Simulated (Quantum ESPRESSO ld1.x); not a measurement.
Results of a calculation; reference values are marked as such.
All-electron atom: the francium ion Fr64+ in [Ar] 3d5.

Code: ld1.x of Quantum ESPRESSO 7.5. Model: non-relativistic Kohn-Sham, LDA (Slater exchange, VWN5 correlation), spin-polarised, spherical densities, point nucleus; open shells are filled with parallel spins first; relativity is left out, which matters for an element this heavy.

Energy parts (eV):
total: -499852.30
kinetic: 499787.40
electron-nucleus: -1057281.88
Hartree: 63602.98
exchange-correlation: -5960.79

Orbitals (lengths in bohr, moments of r in powers of bohr; r(90%) holds 90 % of the orbital's charge):
orbital  occ.  eigenvalue (eV)  r(90%)  <1/r>
1s up       1         -93874.9  0.0309  86.41
1s down     1         -93873.6  0.0309  86.41
2s up       1         -19707.3   0.111  20.55
2s down     1         -19672.2   0.111  20.57
2p up       3         -19214.3  0.0985  20.57
2p down     3         -19187.9  0.0984  20.59
3s up       1         -7700.41   0.251  8.474
3s down     1         -7671.24   0.252  8.449
3p up       3         -7490.41   0.242  8.435
3p down     3         -7458.58   0.243  8.410
3d up       5         -7132.23   0.215  8.342
3d down     0         -7090.71   0.216  8.326
4s up       0         -4061.63   0.455  4.528
4s down     0         -4051.87   0.456  4.517
4p up       0         -3967.66   0.450  4.496
4p down     0         -3957.22   0.451  4.485
4d up       0         -3814.88   0.432  4.424
4d down     0         -3802.66   0.433  4.415

The highest occupied level is 3d up at -7132.2 eV. The density falls to 0.001 e/bohr^3 at r = 0.53 bohr. Spin moment in Bohr magnetons: 5. Summed over all electrons, <r^2> = 0.4105 bohr^2, which gives a Langevin (diamagnetic) susceptibility term of -0.325 x 10^-6 cm^3/mol.

The calculation behind this took 0.68 s of wall time on one thread (processor not recorded).
